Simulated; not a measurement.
Consider the redistribution: `C[O][SnH]([F])[O][SiH3]` + `[F][Ti]([SH])([Cl])[Cl]` → `[F][SnH]([F])[O][SiH3]` + `C[O][Ti]([SH])([Cl])[Cl]`.

Gas-phase electronic energies from the program, PBE0-D4/def2-TZVP geometries. CBS: MP2 limit from def2 TZ/QZ plus the TZ coupled-cluster correction, frozen cores. DFT in def2-TZVPP. B3LYP here is the variant with VWN-RPA as its local correlation; programs differ in this. Elements past krypton have def2 core potentials. For Sn, Ti outer-core shells are correlated without core-valence functions, which leaves a few kJ/mol of doubt a bond. Scalar relativity is left out up to krypton. Each species was taken in one conformer, which may not be the lowest.

```json
{"level": "PBE-D4", "ΔE (kcal/mol)": "-4.6", "difference from CCSD(T)/CBS": "2.0"}
{"level": "r2SCAN-D4", "ΔE (kcal/mol)": "-4.7", "difference from CCSD(T)/CBS": "1.9"}
{"level": "PBE0-D4", "ΔE (kcal/mol)": "-5.3", "difference from CCSD(T)/CBS": "1.3"}
{"level": "B3LYP-D4", "ΔE (kcal/mol)": "-5.7", "difference from CCSD(T)/CBS": "0.9"}
{"level": "ωB97X-V", "ΔE (kcal/mol)": "-4.9", "difference from CCSD(T)/CBS": "1.7"}
{"level": "ωB97M-V", "ΔE (kcal/mol)": "-4.8", "difference from CCSD(T)/CBS": "1.8"}
{"level": "B2PLYP", "ΔE (kcal/mol)": "-6.8", "difference from CCSD(T)/CBS": "-0.2"}
{"level": "PBE", "ΔE (kcal/mol)": "-4.8", "difference from CCSD(T)/CBS": "1.8"}
{"level": "r2SCAN", "ΔE (kcal/mol)": "-4.8", "difference from CCSD(T)/CBS": "1.8"}
{"level": "PBE0", "ΔE (kcal/mol)": "-5.5", "difference from CCSD(T)/CBS": "1.1"}
{"level": "B3LYP", "ΔE (kcal/mol)": "-6.0", "difference from CCSD(T)/CBS": "0.6"}
{"level": "HF/def2-TZVPP", "ΔE (kcal/mol)": "-7.2", "difference from CCSD(T)/CBS": "-0.6"}
{"level": "MP2/def2-TZVPP", "ΔE (kcal/mol)": "-7.8", "difference from CCSD(T)/CBS": "-1.2"}
{"level": "SCS-MP2/def2-TZVPP", "ΔE (kcal/mol)": "-7.2", "difference from CCSD(T)/CBS": "-0.6"}
{"level": "CCSD/def2-TZVPP", "ΔE (kcal/mol)": "-5.8", "difference from CCSD(T)/CBS": "0.8"}
{"level": "CCSD(T)/def2-TZVPP", "ΔE (kcal/mol)": "-6.2", "difference from CCSD(T)/CBS": "0.4"}
{"level": "HF/def2-QZVPP", "ΔE (kcal/mol)": "-7.2", "difference from CCSD(T)/CBS": "-0.6"}
{"level": "MP2/def2-QZVPP", "ΔE (kcal/mol)": "-8.0", "difference from CCSD(T)/CBS": "-1.4"}
{"level": "SCS-MP2/def2-QZVPP", "ΔE (kcal/mol)": "-7.5", "difference from CCSD(T)/CBS": "-0.9"}
{"level": "HF/CBS(def2)", "ΔE (kcal/mol)": "-7.2", "difference from CCSD(T)/CBS": "-0.6"}
{"level": "MP2/CBS(def2)", "ΔE (kcal/mol)": "-8.1", "difference from CCSD(T)/CBS": "-1.5"}
{"level": "CCSD/CBS(def2)", "ΔE (kcal/mol)": "-6.2", "difference from CCSD(T)/CBS": "0.4"}
{"level": "CCSD(T)/CBS", "ΔE (kcal/mol)": "-6.6", "difference from CCSD(T)/CBS": "0"}
```

Largest T1 diagnostic among the species: 0.026, so the coupled-cluster value is less sure than usual.

CCSD(T)/CBS has its own doubt, a few kJ/mol and more with outer-core shells, so smaller differences from it don't rank the levels.

Wall times of runs on species here (6 to 13 atoms): PBE-D4/def2-TZVPP single point (4 runs), 1.2 to 4 s each on 2 to 4 threads, plus one NVIDIA H100 GPU for 2 of the runs; r2SCAN-D4/def2-TZVPP single point (4 runs), 2.2 to 4.9 s each on 2 to 4 threads, plus one NVIDIA H100 GPU for 2 of the runs; B3LYP-D4/def2-TZVPP single point (4 runs), 2.5 to 6.5 s each on 2 to 4 threads, plus one NVIDIA H100 GPU for 2 of the runs; MP2/def2-QZVPP single point (4 runs), 8.5 to 18 s each on 2 to 4 threads, plus one NVIDIA H100 GPU for 2 of the runs; CCSD(T)/def2-TZVPP single point (4 runs), 17 to 90 s each on 2 to 4 threads, plus one NVIDIA H100 GPU for 2 of the runs; PBE0-D4/def2-TZVP vibrational analysis (2 runs), 71 s to 1.9 min each on 4 threads. The processor was AMD EPYC 7R13 (where recorded). Some hosts and some GPUs were shared, and the program was a development build.
